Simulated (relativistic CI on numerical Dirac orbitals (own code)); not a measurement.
## Sensitivity of the levels of Mt90+ to α and to the nuclear radius

Calculated at this level of theory: Dirac-Coulomb-Breit CI, separate exchange-only KLI orbitals for each configuration, derivatives by finite differences, unscaled Slater integrals, QED left out (own radial code, finite nucleus).

CI space (outside the closed core [Ne]): 3s2 3p6 3d, 3s2 3p5 3d2, 3s 3p6 3d2, 3s2 3p6 4s, 3s2 3p6 4p, 3p6 3d3, 3p5 3d4. Double excitations out of closed p, d and f shells are left out; levels of such configurations are missing from the list, as are those of other unlisted configurations, and high levels can miss mixing partners.

With x = (α/α₀)² − 1 an excitation energy changes as ω = ω₀ + qx; K = 2q/ω₀ is the relative enhancement. Terms are leading LS components, so labels can repeat. The field-shift factor is F = δν/δ⟨r²⟩ for the transition from the lowest level.

Lowest level 3s2 3p6 3d 2D_3/2.

```
               Level  ω₀ (cm⁻¹)   q (cm⁻¹)  F (GHz/fm²)
 3s2 3p5 3d2 4D°_3/2    3475726     457500          632
 3s2 3p5 3d2 4D°_1/2    3549243     482600          641
 3s2 3p5 3d2 4F°_5/2    3565431     444300          636
 3s2 3p5 3d2 2G°_7/2    3570164     419300          632
   3s2 3p6 3d 2D_5/2    3726261  3.913e+06          836
 3s2 3p5 3d2 2P°_3/2    3928505     497700          655
 3s2 3p5 3d2 4D°_5/2    7112418   4.35e+06         1460
 3s2 3p5 3d2 4G°_9/2    7144953   4.31e+06         1460
 3s2 3p5 3d2 4F°_7/2    7207544  4.334e+06         1470
 3s2 3p5 3d2 4D°_3/2    7274970  4.357e+06         1470
3s2 3p5 3d2 2H°_11/2    7275370   4.28e+06         1470
 3s2 3p5 3d2 4P°_5/2    7287960  4.342e+06         1470
 3s2 3p5 3d2 2G°_7/2    7310981  4.319e+06         1470
 3s2 3p5 3d2 2S°_1/2    7420831  4.363e+06         1470
 3s2 3p5 3d2 2G°_7/2    7467620  4.337e+06         1480
 3s2 3p5 3d2 4D°_5/2    7496943  4.363e+06         1480
 3s2 3p5 3d2 2G°_9/2    7520244   4.32e+06         1480
 3s2 3p5 3d2 4S°_3/2    7557056  4.383e+06         1490
 3s2 3p5 3d2 2D°_3/2    7797873  4.398e+06         1440
 3s2 3p5 3d2 2F°_5/2    7859428  4.364e+06         1490
 3s2 3p5 3d2 2P°_1/2    7930661  4.377e+06         1470
3s2 3p5 3d2 4G°_11/2   10850155  8.201e+06         2300
 3s2 3p5 3d2 2D°_5/2   10980254  8.243e+06         2310
```

At this charge energies of transitions that change n are usually good to better than 1 %, and those within a shell (Δn = 0) to a few per cent.

(1) Which transition from the lowest level has the largest |K|?

Results:

(1) 3s2 3p6 3d 2D_5/2 at 3726261 cm⁻¹, K = 2.1.
